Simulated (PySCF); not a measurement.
PySCF input for C3H9NSe, SMILES CC(C)[Se]N, PBE/def2-TZVP. Coordinates come from a PBE0-D3(BJ)/def2-SVP optimisation. One conformer was computed; it need not be the lowest.

```python
import numpy as np
from pyscf import gto, scf, dft, lo
from pyscf.data import radii
from pyscf.prop.polarizability import rks as pol

mol = gto.M(
    atom='''
    Se   -0.66871738   -0.11327798    0.53017623
    C     0.92553317   -0.37174738   -0.61387065
    C     1.88507011   -1.25571392    0.16478252
    C     1.53705430    0.95153511   -1.02683821
    H     0.57104187   -0.91436873   -1.50627397
    H     2.77735867   -1.48160895   -0.44107477
    H     2.22553965   -0.75522569    1.08586930
    H     1.42108221   -2.21346527    0.44727108
    H     0.80505405    1.58628061   -1.54974044
    H     2.38451868    0.79254566   -1.71491073
    H     1.90454169    1.50643941   -0.14912687
    N    -1.73162902    0.98721603   -0.47805425
    H    -1.99798843    0.57142348   -1.36727770
    H    -1.31929985    1.90447581   -0.62878984
    ''',
    basis='def2-TZVP',
    charge=0,
    spin=0,
    max_memory=1600,
    verbose=4,
)
mf = dft.RKS(mol, xc='pbe').density_fit(auxbasis='def2-universal-jkfit')
mf.grids.level = 3
mf.conv_tol = 1e-10
mf.max_cycle = 100
mf.kernel()
mf.analyze()

# [left out here: the lines that compute and print the populations, bond orders and multipoles]
```

Program output:

```
[...]
MO #188 energy= 3.54055642773562   occ= 0
MO #189 energy= 3.5479956901339    occ= 0
MO #190 energy= 3.55509331657137   occ= 0
MO #191 energy= 3.58226692157742   occ= 0
MO #192 energy= 3.67104915716129   occ= 0
MO #193 energy= 3.72299483664036   occ= 0
MO #194 energy= 3.778627611854     occ= 0
MO #195 energy= 3.86923927772312   occ= 0
MO #196 energy= 3.8954382356328    occ= 0
MO #197 energy= 3.9067103853153    occ= 0
MO #198 energy= 3.93520767393979   occ= 0
MO #199 energy= 3.94131505941064   occ= 0
MO #200 energy= 3.99037726785759   occ= 0
MO #201 energy= 4.07383839503105   occ= 0
MO #202 energy= 4.17583280380951   occ= 0
MO #203 energy= 4.2145732380678    occ= 0
MO #204 energy= 4.24352603763666   occ= 0
MO #205 energy= 4.25416772706379   occ= 0
MO #206 energy= 4.25861130705648   occ= 0
MO #207 energy= 4.29163432640122   occ= 0
MO #208 energy= 4.32779359786634   occ= 0
MO #209 energy= 4.36495847365372   occ= 0
MO #210 energy= 4.44072785545688   occ= 0
MO #211 energy= 4.49554470602288   occ= 0
MO #212 energy= 4.51923027222068   occ= 0
MO #213 energy= 4.56926932681301   occ= 0
MO #214 energy= 4.61382302361885   occ= 0
MO #215 energy= 4.67892513223436   occ= 0
MO #216 energy= 4.75363595430945   occ= 0
MO #217 energy= 4.75832583869632   occ= 0
MO #218 energy= 4.81279360602377   occ= 0
MO #219 energy= 4.94669076813047   occ= 0
MO #220 energy= 5.20268459848246   occ= 0
MO #221 energy= 5.55935426623708   occ= 0
MO #222 energy= 6.93105457412084   occ= 0
MO #223 energy= 22.0099624814688   occ= 0
MO #224 energy= 22.0440285898533   occ= 0
MO #225 energy= 22.1668371843646   occ= 0
MO #226 energy= 31.3744059172076   occ= 0
 ** Mulliken pop on meta-lowdin orthogonal AOs  **
 ** Mulliken pop  **
pop of  0 Se 1s           1.99997
pop of  0 Se 2s           1.99959
pop of  0 Se 3s           1.99861
pop of  0 Se 4s           1.79553
pop of  0 Se 5s           0.00300
pop of  0 Se 6s           0.00158
pop of  0 Se 2px          1.99998
pop of  0 Se 2py          1.99998
pop of  0 Se 2pz          1.99998
pop of  0 Se 3px          1.99973
pop of  0 Se 3py          1.99977
pop of  0 Se 3pz          1.99975
pop of  0 Se 4px          1.06903
pop of  0 Se 4py          1.55948
pop of  0 Se 4pz          1.32419
pop of  0 Se 5px          0.00798
pop of  0 Se 5py          0.00500
pop of  0 Se 5pz          0.00247
pop of  0 Se 6px          0.00135
pop of  0 Se 6py          0.00072
pop of  0 Se 6pz          0.00044
pop of  0 Se 3dxy         1.99976
pop of  0 Se 3dyz         1.99978
pop of  0 Se 3dz^2        1.99978
pop of  0 Se 3dxz         1.99975
pop of  0 Se 3dx2-y2      1.99977
pop of  0 Se 4dxy         0.00479
pop of  0 Se 4dyz         0.00521
pop of  0 Se 4dz^2        0.00641
pop of  0 Se 4dxz         0.00454
pop of  0 Se 4dx2-y2      0.00449
pop of  0 Se 5dxy         0.00050
pop of  0 Se 5dyz         0.00019
pop of  0 Se 5dz^2        0.00040
pop of  0 Se 5dxz         0.00040
pop of  0 Se 5dx2-y2      0.00030
pop of  0 Se 6dxy         0.00003
pop of  0 Se 6dyz         0.00007
pop of  0 Se 6dz^2        0.00003
pop of  0 Se 6dxz         0.00009
pop of  0 Se 6dx2-y2      0.00004
pop of  0 Se 4f-3         0.00038
pop of  0 Se 4f-2         0.00038
pop of  0 Se 4f-1         0.00037
pop of  0 Se 4f+0         0.00021
pop of  0 Se 4f+1         0.00018
pop of  0 Se 4f+2         0.00028
pop of  0 Se 4f+3         0.00036
pop of  1 C 1s            1.99986
pop of  1 C 2s            1.03879
pop of  1 C 3s            0.00186
pop of  1 C 4s            0.00171
pop of  1 C 5s            0.00016
pop of  1 C 2px           1.00677
pop of  1 C 2py           1.02906
pop of  1 C 2pz           1.05895
pop of  1 C 3px           0.00165
pop of  1 C 3py           0.00202
pop of  1 C 3pz           0.00216
pop of  1 C 4px           0.00101
pop of  1 C 4py           0.00036
pop of  1 C 4pz           0.00047
pop of  1 C 3dxy          0.00129
pop of  1 C 3dyz          0.00111
pop of  1 C 3dz^2         0.00100
pop of  1 C 3dxz          0.00190
pop of  1 C 3dx2-y2       0.00097
pop of  1 C 4dxy          0.00028
pop of  1 C 4dyz          0.00025
pop of  1 C 4dz^2         0.00024
pop of  1 C 4dxz          0.00022
pop of  1 C 4dx2-y2       0.00019
pop of  1 C 4f-3          0.00007
pop of  1 C 4f-2          0.00056
pop of  1 C 4f-1          0.00034
pop of  1 C 4f+0          0.00008
pop of  1 C 4f+1          0.00021
pop of  1 C 4f+2          0.00031
pop of  1 C 4f+3          0.00022
pop of  2 C 1s            1.99985
pop of  2 C 2s            1.03441
pop of  2 C 3s            0.00201
pop of  2 C 4s            0.00076
pop of  2 C 5s            0.00002
pop of  2 C 2px           1.08883
pop of  2 C 2py           1.10122
pop of  2 C 2pz           1.10814
pop of  2 C 3px           0.00222
pop of  2 C 3py           0.00209
pop of  2 C 3pz           0.00192
pop of  2 C 4px           0.00043
pop of  2 C 4py           0.00033
pop of  2 C 4pz           0.00039
pop of  2 C 3dxy          0.00095
pop of  2 C 3dyz          0.00084
pop of  2 C 3dz^2         0.00058
pop of  2 C 3dxz          0.00087
pop of  2 C 3dx2-y2       0.00040
pop of  2 C 4dxy          0.00016
pop of  2 C 4dyz          0.00015
pop of  2 C 4dz^2         0.00016
pop of  2 C 4dxz          0.00024
pop of  2 C 4dx2-y2       0.00024
pop of  2 C 4f-3          0.00004
pop of  2 C 4f-2          0.00067
pop of  2 C 4f-1          0.00032
pop of  2 C 4f+0          0.00012
pop of  2 C 4f+1          0.00018
pop of  2 C 4f+2          0.00033
pop of  2 C 4f+3          0.00032
pop of  3 C 1s            1.99985
pop of  3 C 2s            1.03693
pop of  3 C 3s            0.00204
pop of  3 C 4s            0.00106
pop of  3 C 5s            0.00006
pop of  3 C 2px           1.10926
pop of  3 C 2py           1.05685
pop of  3 C 2pz           1.12729
pop of  3 C 3px           0.00229
pop of  3 C 3py           0.00237
pop of  3 C 3pz           0.00197
pop of  3 C 4px           0.00089
pop of  3 C 4py           0.00047
pop of  3 C 4pz           0.00028
pop of  3 C 3dxy          0.00081
pop of  3 C 3dyz          0.00076
pop of  3 C 3dz^2         0.00049
pop of  3 C 3dxz          0.00105
pop of  3 C 3dx2-y2       0.00052
pop of  3 C 4dxy          0.00021
pop of  3 C 4dyz          0.00025
pop of  3 C 4dz^2         0.00008
pop of  3 C 4dxz          0.00027
pop of  3 C 4dx2-y2       0.00019
pop of  3 C 4f-3          0.00007
pop of  3 C 4f-2          0.00074
pop of  3 C 4f-1          0.00024
pop of  3 C 4f+0          0.00010
pop of  3 C 4f+1          0.00025
pop of  3 C 4f+2          0.00041
pop of  3 C 4f+3          0.00022
pop of  4 H 1s            0.88526
pop of  4 H 2s            0.00435
pop of  4 H 3s            0.00264
pop of  4 H 2px           0.00038
pop of  4 H 2py           0.00025
pop of  4 H 2pz           0.00042
pop of  5 H 1s            0.87353
pop of  5 H 2s            0.00360
pop of  5 H 3s            0.00241
pop of  5 H 2px           0.00041
pop of  5 H 2py           0.00010
pop of  5 H 2pz           0.00020
pop of  6 H 1s            0.87718
pop of  6 H 2s            0.00358
pop of  6 H 3s            0.00250
pop of  6 H 2px           0.00014
pop of  6 H 2py           0.00013
pop of  6 H 2pz           0.00043
pop of  7 H 1s            0.87300
pop of  7 H 2s            0.00372
pop of  7 H 3s            0.00246
pop of  7 H 2px           0.00014
pop of  7 H 2py           0.00049
pop of  7 H 2pz           0.00009
pop of  8 H 1s            0.88666
pop of  8 H 2s            0.00447
pop of  8 H 3s            0.00240
pop of  8 H 2px           0.00028
pop of  8 H 2py           0.00028
pop of  8 H 2pz           0.00023
pop of  9 H 1s            0.87807
pop of  9 H 2s            0.00365
pop of  9 H 3s            0.00239
pop of  9 H 2px           0.00038
pop of  9 H 2py           0.00009
pop of  9 H 2pz           0.00026
pop of  10 H 1s           0.87719
pop of  10 H 2s           0.00375
pop of  10 H 3s           0.00252
pop of  10 H 2px          0.00012
pop of  10 H 2py          0.00019
pop of  10 H 2pz          0.00037
pop of  11 N 1s           1.99989
pop of  11 N 2s           1.39614
pop of  11 N 3s           0.00279
pop of  11 N 4s           0.00167
pop of  11 N 5s           0.00008
pop of  11 N 2px          1.57251
pop of  11 N 2py          1.21862
pop of  11 N 2pz          1.36898
pop of  11 N 3px          0.01900
pop of  11 N 3py          0.00230
pop of  11 N 3pz          0.00623
pop of  11 N 4px          0.00111
pop of  11 N 4py          0.00054
pop of  11 N 4pz          0.00084
pop of  11 N 3dxy         0.00264
pop of  11 N 3dyz         0.00142
pop of  11 N 3dz^2        0.00174
pop of  11 N 3dxz         0.00248
pop of  11 N 3dx2-y2      0.00179
pop of  11 N 4dxy         0.00012
pop of  11 N 4dyz         0.00005
pop of  11 N 4dz^2        0.00005
pop of  11 N 4dxz         0.00026
pop of  11 N 4dx2-y2      0.00019
pop of  11 N 4f-3         0.00008
pop of  11 N 4f-2         0.00035
pop of  11 N 4f-1         0.00040
pop of  11 N 4f+0         0.00012
pop of  11 N 4f+1         0.00025
pop of  11 N 4f+2         0.00018
pop of  11 N 4f+3         0.00031
pop of  12 H 1s           0.76162
pop of  12 H 2s           0.00536
pop of  12 H 3s           0.00412
pop of  12 H 2px          0.00152
pop of  12 H 2py          0.00038
pop of  12 H 2pz          0.00078
pop of  13 H 1s           0.76220
pop of  13 H 2s           0.00519
pop of  13 H 3s           0.00406
pop of  13 H 2px          0.00142
pop of  13 H 2py          0.00070
pop of  13 H 2pz          0.00062
 [note: PySCF takes these on meta-Lowdin orbitals]
 ** Mulliken atomic charges  **
charge of    0Se =      0.20337
charge of    1C =     -0.15408
charge of    2C =     -0.34918
charge of    3C =     -0.34827
charge of    4H =      0.10671
charge of    5H =      0.11974
charge of    6H =      0.11603
charge of    7H =      0.12010
charge of    8H =      0.10568
charge of    9H =      0.11516
charge of   10H =      0.11585
charge of   11N =     -0.60315
charge of   12H =      0.22622
charge of   13H =      0.22581
Dipole moment(X, Y, Z, Debye):  1.43320,  0.25097, -1.94555
Mulliken charges [ 0.0793 -0.0885 -0.3704 -0.3364  0.0948  0.1161  0.1218  0.1317  0.0922
  0.1122  0.1193 -0.5367  0.2304  0.2343] spin [0. 0. 0. 0. 0. 0. 0. 0. 0. 0. 0. 0. 0. 0.]
lowdin charges [ 0.3696 -0.4899 -0.3286 -0.3299  0.1392  0.1279  0.1264  0.127   0.1154
  0.126   0.1262 -0.3743  0.1341  0.1309] spin [0. 0. 0. 0. 0. 0. 0. 0. 0. 0. 0. 0. 0. 0.]
meta_lowdin charges [ 0.2034 -0.1541 -0.3492 -0.3483  0.1067  0.1197  0.116   0.1201  0.1057
  0.1152  0.1159 -0.6031  0.2262  0.2258] spin [0. 0. 0. 0. 0. 0. 0. 0. 0. 0. 0. 0. 0. 0.]
IAO charges [ 0.255  -0.2114 -0.4333 -0.4285  0.1376  0.1486  0.1447  0.1491  0.1346
  0.1439  0.1448 -0.7053  0.2606  0.2595] spin [0. 0. 0. 0. 0. 0. 0. 0. 0. 0. 0. 0. 0. 0.]
bond order Se1-C2: Mayer 0.988, Wiberg (Lowdin) 1.289
bond order Se1-C3: Mayer 0.019, Wiberg (Lowdin) 0.167
bond order C2-C3: Mayer 0.990, Wiberg (Lowdin) 1.287
bond order Se1-C4: Mayer -0.001, Wiberg (Lowdin) 0.152
bond order C2-C4: Mayer 0.984, Wiberg (Lowdin) 1.294
bond order C3-C4: Mayer 0.003, Wiberg (Lowdin) 0.156
bond order C2-H5: Mayer 0.943, Wiberg (Lowdin) 0.816
bond order C3-H6: Mayer 0.951, Wiberg (Lowdin) 0.889
bond order C3-H7: Mayer 0.963, Wiberg (Lowdin) 0.896
bond order C3-H8: Mayer 0.963, Wiberg (Lowdin) 0.897
bond order C4-H9: Mayer 0.963, Wiberg (Lowdin) 0.896
bond order C4-H10: Mayer 0.950, Wiberg (Lowdin) 0.889
bond order C4-H11: Mayer 0.961, Wiberg (Lowdin) 0.896
bond order Se1-N12: Mayer 1.083, Wiberg (Lowdin) 1.559
bond order C2-N12: Mayer 0.037, Wiberg (Lowdin) 0.106
bond order N12-H13: Mayer 0.920, Wiberg (Lowdin) 0.989
bond order N12-H14: Mayer 0.921, Wiberg (Lowdin) 0.989
dipole / D [ 1.4332  0.251  -1.9455] traceless quadrupole (Buckingham) / D A [[-2.9646 -1.2407  3.6431]
 [-1.2407  1.2505 -2.0187]
 [ 3.6431 -2.0187  1.7141]]
ESP charges [-0.0714  0.211  -0.6151 -0.4009  0.0627  0.1718  0.1856  0.1635  0.0804
  0.1219  0.1171 -0.6735  0.3145  0.3324]
Isotropic polarizability 74.7536434974
Polarizability anisotropy 18.0691489243
 [note: this value uses only the diagonal elements of the tensor and depends on the axes; the true anisotropy includes the off-diagonal elements and is larger here]
```

The calculation finished and met its thresholds.
